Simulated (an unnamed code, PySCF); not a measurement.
C₂H₄Cl₂Si, SMILES Cl[SiH2]/C=C\Cl. Atoms are numbered in the order given.

```xyz
9

Cl     2.2774     0.7680    -0.9573
C      1.8579    -0.5198     0.1213
C      0.6006    -0.7513     0.5001
Si    -0.8461     0.2778    -0.0831
Cl    -2.5532    -0.5052     0.7964
H      2.7264    -1.1014     0.4430
H      0.4350    -1.5899     1.1857
H     -1.0079     0.1994    -1.5605
H     -0.7119     1.6964     0.3467
```
Charge 0, spin multiplicity 1.

Coordinates come from a PBE0-D3(BJ)/def2-SVP optimisation. The structure was generated by enumeration; whether it is a known compound was not checked. One conformer was computed; it need not be the lowest.

Two levels are set side by side: PBE-D3(BJ)/def2-SVP (unnamed code) and PBE0-D3(BJ)/def2-SVP (unnamed code). Each level has its own optimised geometry; the coordinates shown are those of the second. Frequencies come from the Hessian of PySCF at each geometry. Differences are taken from unrounded values.

```json
[
 {"quantity": "mean bond length (Å)", "PBE0-D3(BJ)": "1.522"},
 {"quantity": "bond Cl1–C2 (Å)", "PBE0-D3(BJ)": "1.731"},
 {"quantity": "bond C2–C3 (Å)", "PBE0-D3(BJ)": "1.333"},
 {"quantity": "bond C3–Si4 (Å)", "PBE0-D3(BJ)": "1.869"},
 {"quantity": "bond Si4–Cl5 (Å)", "PBE0-D3(BJ)": "2.074"},
 {"quantity": "bond C2–H6 (Å)", "PBE0-D3(BJ)": "1.094"},
 {"quantity": "bond C3–H7 (Å)", "PBE0-D3(BJ)": "1.096"},
 {"quantity": "bond Si4–H8 (Å)", "PBE0-D3(BJ)": "1.488"},
 {"quantity": "bond Si4–H9 (Å)", "PBE0-D3(BJ)": "1.488"},
 {"quantity": "highest harmonic wavenumber (cm⁻¹)", "PBE0-D3(BJ)": "3225"},
 {"quantity": "mean harmonic wavenumber (cm⁻¹)", "PBE0-D3(BJ)": "1098"},
 {"quantity": "zero-point energy (kcal/mol)", "PBE0-D3(BJ)": "32.97"}
]
```

Question: What does PBE-D3(BJ) give, and how far is it from PBE0-D3(BJ)? (An estimate is asked for; the answer gives what the named calculation found.)

Answer: 
| quantity | PBE-D3(BJ) | PBE-D3(BJ) minus PBE0-D3(BJ) |
|---|---|---|
| mean bond length (Å) | 1.532 | 0.011 |
| bond Cl1–C2 (Å) | 1.745 | 0.013 |
| bond C2–C3 (Å) | 1.345 | 0.011 |
| bond C3–Si4 (Å) | 1.877 | 0.008 |
| bond Si4–Cl5 (Å) | 2.087 | 0.014 |
| bond C2–H6 (Å) | 1.102 | 0.008 |
| bond C3–H7 (Å) | 1.104 | 0.008 |
| bond Si4–H8 (Å) | 1.500 | 0.012 |
| bond Si4–H9 (Å) | 1.500 | 0.012 |
| highest harmonic wavenumber (cm⁻¹) | 3128 | -97 |
| mean harmonic wavenumber (cm⁻¹) | 1058 | -40 |
| zero-point energy (kcal/mol) | 31.77 | -1.20 |

Exact exchange shortens and stiffens bonds; PBE has none. Differences between two approximate levels are no errors against the true value.
